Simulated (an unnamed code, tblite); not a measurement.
Cost and result up the ladder for cis-Zr(NHMe2)2Cl4 (C₄H₁₄Cl₄N₂Zr) (25 atoms). Charge 0, multiplicity 1. Geometry: r2SCAN-D4/def2-SVP.

```xyz
25

Zr    0.912   -0.777    1.212
N    -1.076   -1.175   -0.243
C    -2.230   -0.264   -0.217
C    -1.531   -2.580   -0.181
H    -0.601   -1.076   -1.146
H    -1.912    0.774   -0.390
H    -2.709   -0.307    0.770
H    -2.969   -0.535   -0.992
H    -2.276   -2.785   -0.971
H    -0.670   -3.250   -0.307
H    -1.983   -2.775    0.801
Cl    2.971   -0.127    2.197
N     0.849    1.361   -0.068
C     0.976    1.361   -1.532
C     1.722    2.398    0.523
H    -0.108    1.632    0.178
H     0.246    0.677   -1.988
H     1.979    1.010   -1.812
H     0.817    2.372   -1.947
H     1.521    3.384    0.068
H     1.546    2.451    1.605
H     2.773    2.129    0.354
Cl    0.491   -2.791    2.397
Cl    1.879   -1.713   -0.821
Cl   -0.618    0.607    2.510
```

The unnamed code on 6 threads of Intel Xeon on a shared host; xTB runs through tblite. Times are rough, summed over both states, and most runs start from the orbitals of an earlier one. PBE0-D4/def2-TZVP serves as the yardstick here, not as an exact answer. The other state is a doublet.

In the def2 sets Zr takes a core potential; there is no spin–orbit coupling. The xTB rows come from tblite.

Run but left out: PBE-D4/def2-TZVP (charge +1 doublet: an occupied level 0.07 eV above an empty one).

Raw xTB energies of ions are shifted by several eV.

```csv
level,functions,wall time
GFN2-xTB,83,-
GFN1-xTB,97,-
PBE0-D4/def2-TZVP,458,4.1 min
BHLYP-D4/def2-TZVP,458,4.2 min
```

(1) Estimate what each level gives for the vertical IE (eV).

Answers

(1) 
```
             level  vertical IE (eV)  difference from PBE0-D4/def2-TZVP (eV)
          GFN2-xTB             13.19                                    3.21
          GFN1-xTB             14.72                                    4.74
 PBE0-D4/def2-TZVP              9.97                                    0.00
BHLYP-D4/def2-TZVP             10.39                                    0.42
```
